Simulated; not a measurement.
All-electron atom: Fr VI in [Hg] 6p2.

Calculated with a radial shooting solver on a logarithmic mesh with Libxc functionals: scalar-relativistic Kohn-Sham, PBE, spin-polarised, spherical densities, finite nucleus; open shells are filled with parallel spins first (spin-orbit coupling, left out, can overturn this in heavy ions); Fermi nuclear charge, rms radius 5.6951 fm.

Energy parts (hartree):
| part | energy |
|---|---|
| total | -24242.8296 |
| kinetic | 27886.7700 |
| electron-nucleus | -60711.6280 |
| Hartree | 9008.0682 |
| exchange-correlation | -426.0397 |

Orbitals (lengths in bohr, moments of r in powers of bohr):
orbital	occ.	eigenvalue (hartree)	<1/r>	<r^4>
1s up	1	-3725.054	111.3	2.625e-07
1s down	1	-3725.052	111.3	2.625e-07
2s up	1	-683.1745	26.21	0.00003691
2s down	1	-683.1734	26.21	0.00003690
2p up	3	-578.0956	22.50	0.00003194
2p down	3	-578.0936	22.50	0.00003194
3s up	1	-170.0356	9.697	0.001310
3s down	1	-170.0341	9.697	0.001310
3p up	3	-140.4033	8.639	0.001506
3p down	3	-140.4015	8.639	0.001506
3d up	5	-112.3951	8.065	0.001158
3d down	5	-112.3934	8.065	0.001158
4s up	1	-42.64909	4.207	0.02745
4s down	1	-42.64645	4.207	0.02745
4p up	3	-32.94430	3.748	0.03735
4p down	3	-32.94150	3.748	0.03734
4d up	5	-22.40743	3.381	0.04831
4d down	5	-22.40431	3.381	0.04830
4f up	7	-10.97010	3.020	0.06404
4f down	7	-10.96669	3.020	0.06399
5s up	1	-10.12092	1.842	0.5570
5s down	1	-10.11337	1.842	0.5562
5p up	3	-7.24975	1.591	0.9329
5p down	3	-7.24180	1.592	0.9267
5d up	5	-4.07741	1.282	2.192
5d down	5	-4.06158	1.287	2.133
6s up	1	-2.88688	0.7859	12.97
6s down	1	-2.81913	0.7928	12.82
6p up	2	-2.17672	0.6584	25.03
6p down	0	-2.10090	0.6587	25.40

The highest occupied level is 6p up at -59.232 eV. Summed over all electrons, <r^2> = 38.60 bohr^2, which gives a Langevin (diamagnetic) susceptibility term of -30.6 x 10^-6 cm^3/mol. Spin moment in Bohr magnetons: 2. The spin density at the nucleus is -20.21 e/bohr^3 (1s -1.94, 2s 0.65, 3s 0.69, 4s 0.35, 5s 0.98, 6s -20.94). The density falls to 0.001 e/bohr^3 at r = 3.37 bohr. The electron density at the nucleus is 4.459e+06 e/bohr^3 (large components only). For comparison, the ionisation energy in NIST's Atomic Spectra Database is 67 eV (theoretical). In exact Kohn-Sham theory the highest level is minus the ionisation energy, but local and semilocal functionals leave it too shallow, through self-interaction and a potential that decays too fast; potentials with the right tail come closer.

Time and hardware: the run behind this needed 0.28 s of wall time on one thread (processor not recorded).
